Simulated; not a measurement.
Input: A basis named .json is the Basis Set Exchange file of that set.

Input:
```yaml
crystal:
  periodic: [false, false, false]
  atoms:
    - {symbol: Si, position_ang: [-0.00000000, -0.00000000, -1.07781535]}
    - {symbol: Cl, position_ang: [0.00000000, 0.00000000, 0.88761264]}
basis:
  gaussian:
    orbitals: aug-cc-pV_D+d_Z.json
total_charge: 1
magnetization: {spin_polarized: false}
correlation: {method: ccsd_t, electrons: outside_noble_gas}
output: {forces: true}
```

Q: What final total energy does it print?

A: -748.41741 Eh (CCSD(T)/aug-cc-pV(D+d)Z). The basis has 64 functions.
